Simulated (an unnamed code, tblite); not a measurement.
Cost and result up the ladder for `c1coc(-c2ccc(-c3ccc(-c4ccc(-c5ccc(-c6ccc(-c7ccc(-c8ccco8)o7)o6)o5)o4)o3)o2)c1` (58 atoms). Total charge 0; singlet. Geometry: PBE-D4/def2-SVP.

Cartesian coordinates in Å:
```
C -8.8506 5.1606 -3.9251
C -9.9681 4.6593 -4.5530
O -9.8847 3.3027 -4.6665
C -8.6956 2.9229 -4.1028
C -8.3899 1.5208 -4.1080
C -9.0679 0.4051 -4.5829
C -8.2449 -0.7166 -4.2912
C -7.1113 -0.2205 -3.6550
C -5.9401 -0.8602 -3.1301
C -5.5442 -2.1938 -3.0805
C -4.2783 -2.2161 -2.4371
C -3.9726 -0.8946 -2.1292
C -2.8528 -0.2785 -1.4869
C -2.5437 1.0418 -1.1783
C -1.2772 1.0174 -0.5339
C -0.8849 -0.3160 -0.4871
C 0.2722 -0.9814 0.0271
C 0.6491 -2.3196 0.0661
C 1.9159 -2.3614 0.7074
C 2.2399 -1.0464 1.0238
C 3.3731 -0.4585 1.6695
C 3.7171 0.8488 1.9954
C 4.9856 0.7833 2.6347
C 5.3430 -0.5601 2.6628
C 6.4836 -1.2648 3.1638
C 6.8237 -2.6122 3.1827
C 8.0920 -2.6966 3.8203
C 8.4514 -1.3970 4.1524
C 9.6031 -0.8408 4.8036
C 9.9717 0.4530 5.1401
C 11.2482 0.3473 5.7776
C 11.5648 -0.9921 5.7877
O 10.5745 -1.7219 5.1990
O 7.4741 -0.5238 3.7541
O 4.3623 -1.3161 2.0756
O 1.2400 -0.2050 0.6102
O -1.8440 -1.1054 -1.0671
O -4.9822 -0.0710 -2.5506
O -7.2020 1.1422 -3.5449
C -8.0184 4.0358 -3.6283
H -8.6482 6.2134 -3.7010
H -10.8736 5.1163 -4.9631
H -10.0428 0.4125 -5.0801
H -8.4498 -1.7684 -4.5167
H -6.1091 -3.0487 -3.4667
H -3.6515 -3.0859 -2.2169
H -3.1714 1.9108 -1.3993
H -0.7046 1.8649 -0.1443
H 0.0655 -3.1575 -0.3277
H 2.5338 -3.2388 0.9219
H 3.1131 1.7381 1.7895
H 5.5809 1.6108 3.0334
H 6.2167 -3.4287 2.7795
H 8.6866 -3.5934 4.0209
H 9.3875 1.3577 4.9457
H 11.8584 1.1626 6.1812
H 12.4205 -1.5642 6.1593
H -7.0439 4.0279 -3.1309
```

The unnamed code on 2 threads of AMD EPYC 7R13 on a shared host and a share (18 GiB) of an NVIDIA H100 80GB HBM3; xTB runs through tblite on one thread. Times are rough, summed over both states, and most runs start from the orbitals of an earlier one. PBE0-D4/def2-SVP serves as the yardstick here, not as an exact answer. The other state is a doublet.

The xTB rows come from tblite. B3LYP takes the VWN-RPA correlation. Single mean-field runs in def2-SVP are fitted with def2-universal-jkfit.

Raw xTB energies of ions are shifted by several eV.

```
                         level  functions  wall time  vertical IE (eV)  difference from PBE0-D4/def2-SVP (eV)
                      GFN2-xTB        178          -             10.84                                   5.05
                      GFN1-xTB        196          -             11.53                                   5.73
             B3LYP-D4/def2-SVP        650       20 s              5.69                                  -0.10
 PBE-D4/def2-SVP (with forces)        650       20 s              5.45                                  -0.34
PBE0-D4/def2-SVP (with forces)        650       21 s              5.79                                   0.00
```
